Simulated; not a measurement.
Program: an electronic-structure code. Geometries: PBE0-D4/def2-TZVP. ΔE: electronic, gas phase. CCSD(T)/CBS is the MP2 limit (def2-TZVPP, def2-QZVPP) plus CCSD(T) − MP2 in def2-TZVPP, frozen cores. This one scheme is used for every species. DFT in def2-TZVPP. B3LYP here is the variant with VWN-RPA as its local correlation; programs differ in this. One conformer a species, not always the lowest.

Consider the ligand exchange at a B–Cl bond: `OB(O)Cl` + `CCO` → `CCOB(O)O` + HCl.

```json
{"level": "PBE0-D4", "ΔE (eV)": "-0.39"}
{"level": "B3LYP-D4", "ΔE (eV)": "-0.46"}
{"level": "SCS-MP2/def2-TZVPP", "ΔE (eV)": "-0.46"}
{"level": "CCSD/CBS(def2)", "ΔE (eV)": "-0.48"}
```

Question: What does CCSD(T)/CBS give? (Estimate.)

Answer: Computed: -0.46 eV. The listed levels differ from it by 0.07, 0.00, 0.00, -0.02 eV.

Largest T1 diagnostic among the species: 0.011.

From PBE to PBE0 (25 % exact exchange), in def2-TZVPP and without D4, ΔE moves by −0.04 eV. In def2-TZVPP, CCSD(T) changes the Hartree–Fock value by +0.05 eV (the triples alone add +0.02 eV) and MP2 changes it by +0.09 eV.

CCSD(T)/CBS has its own doubt, a few kJ/mol and more with outer-core shells, so smaller differences from it don't rank the levels.

Wall-clock times of runs on species here (2 to 9 atoms): CCSD(T)/def2-QZVPP single point, 0.95 s; PBE0-D4/def2-TZVP vibrational analysis (3 runs), 1.5 s to 4 min each. They ran on 2 threads (processor not recorded). The program was a development build.
